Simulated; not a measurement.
Cm2+, 94 electrons, occupied as [Rn] 5f8. All-electron calculation, Dirac Kohn-Sham, Slater X-alpha with alpha = 0.72, spin-unpolarised, spherical densities, point nucleus; open shells fill j = l - 1/2 first. Program: a radial shooting solver on a logarithmic mesh with Libxc functionals.

Radial electron density D(r) = 4 pi r^2 rho(r):

```
   r/bohr * D(r) (the largest magnitude, 185, reaches the edge; | marks zero)
0.0009471 |       *
 0.001273 |           *
 0.001712 |               *
 0.002283 |                     *
  0.00307 |                            *
 0.004128 |                                   *
 0.005549 |                                         *
 0.007461 |                                            *
  0.01003 |                                           *
  0.01349 |                                        *
  0.01813 |                                       *
  0.02438 |                                            *
  0.03251 |                                                    *
  0.04371 |                                                      *
  0.05877 |                                               *
  0.07902 |                                              *
   0.1062 |                                                     *
   0.1428 |                                             *
    0.192 |                                  *
   0.2582 |                                       *
   0.3471 |                               *
    0.463 |               *
   0.6225 |            *
   0.8369 |         *
    1.125 |     *
    1.513 |  *
    2.034 |*
    2.734 *
    3.676 *
    4.943 *
```

D(r) has 4 maxima, at r = 0.00808, 0.0394, 0.111, 0.271 bohr, and minima at 0.0170, 0.0695, 0.195 bohr, inside which lie 2.10, 10.84, 30.22 electrons.

Cost: the calculation behind this needed 0.2 s of wall time on one thread (processor not recorded).
